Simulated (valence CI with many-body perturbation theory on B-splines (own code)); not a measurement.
## Which ion has this spectrum?

A relativistic CI+MBPT calculation for an atom or ion with 32 electrons gives these levels (eV):

```
J  Parity       E     g
0    even     0.0      
1    even   578.0  1.49
2    even   584.4  1.16
2     odd   760.3  1.50
1     odd   782.7  1.12
2     odd   837.4  0.75
1     odd   868.9  0.84
2     odd   966.0  1.28
3     odd   968.1  1.10
1    even  1021.8  0.47
2    even  1028.5  1.11
3    even  1146.2  1.33
2    even  1159.1  1.04
2    even  1167.6  1.32
```

The energies are calculated, and their last digits are not significant.

Task: Which is it?
A. Md69+
B. Lr71+
C. Sg74+
D. Db73+

Result: B. Lr71+, ground level (4s^2 4p1/2^2) J=0.

Cost: the calculation behind this took 3.2 min on one thread of Arm Neoverse V2. The host was shared with other jobs, which can slow a run.
